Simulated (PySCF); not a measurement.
## Spinor energies of Rn⁴³⁺ (radon, charge +43)

Start: [Kr] 4d7; 4d3/2 filled at m_j = -3/2, -1/2, +1/2, +3/2; 4d5/2 filled at m_j = +1/2, +3/2, +5/2. Calculated with PySCF 2.14 in an even-tempered Gaussian basis (16 s from 5.5 bohr⁻², ratio 2.8; 14 p from 7.2 bohr⁻², ratio 2.8; 9 d from 7.2 bohr⁻², ratio 2.8; 3 f from 30 bohr⁻², ratio 3): generalised Hartree-Fock with the X2C-1e Hamiltonian and a Gaussian nucleus; one run each with spin-orbit coupling (SO) switched off, then screened by Boettger's factors.

| spinor shell | electrons | ε, spin-free (eV) | ε, screened SO (eV) | weight of nominal j (screened SO) | rms radius, screened SO (bohr) |
| --- | --- | --- | --- | --- | --- |
| 1s1/2 | 2 | -100952.0 | -100898.8 | 1.000 | 0.0169 |
| 2s1/2 | 2 | -20164.7 | -20147.0 | 1.000 | 0.0684 |
| 2p1/2 | 2 | -17429.5 | -19435.7 | 1.000 | 0.0576 |
| 2p3/2 | 4 | -17429.5 | -16677.7 | 1.000 | 0.0664 |
| 3s1/2 | 2 | -6474.0 | -6467.6 | 1.000 | 0.173 |
| 3p1/2 | 2 | -5684.2 | -6149.3 | 1.000 | 0.165 |
| 3p3/2 | 4 | -5684.2 | -5503.9 | 1.000 | 0.181 |
| 3d3/2 | 4 | -4922.3 | -5002.5 | 1.000 | 0.158 |
| 3d5/2 | 6 | -4922.3 | -4863.4 | 1.000 | 0.162 |
| 4s1/2 | 2 | -2832.8 | -2830.4 | 1.000 | 0.358 |
| 4p1/2 | 2 | -2539.3 | -2692.1 | 1.000 | 0.357 |
| 4p3/2 | 4 | -2539.3 | -2478.5 | 1.000 | 0.390 |
| 4d3/2 | 4 | -2247.5 | -2269.4 | 0.995 | 0.372 |
| 4d5/2 | 3 | -2247.5 | -2229.4 | 0.996 | 0.380 |

```json
{"quantity": "E (hartree)", "spin-free": "-22345.54768", "screened SO": "-22399.98503"}
{"quantity": "M_J", "spin-free": "9/2", "screened SO": "9/2"}
{"quantity": "⟨J²⟩", "spin-free": "24.751", "screened SO": "24.752"}
{"quantity": "⟨L²⟩", "spin-free": "12.001", "screened SO": "16.230"}
{"quantity": "⟨S²⟩", "spin-free": "3.750", "screened SO": "2.612"}
```

Each row is a mean over spinors that exchange with the open shell spreads, by up to 26.374 eV (4p3/2).

Breit and QED terms are absent; they matter most for the inner s and p1/2 levels.

Densities and radii are taken from the X2C orbitals without a picture-change correction, which distorts them close to the nucleus.

Without spin-orbit coupling the j labels of p, d and f shells carry no meaning; the spin-free column gives the mean over the occupied spinors of each nl shell.

Cost: of two timed runs behind this, the shorter took 9.3 s of wall time and the longer 24 s, on one thread of Arm Neoverse N1. The hosts were shared with other jobs. Work shared with other runs, such as the integrals, isn't counted.
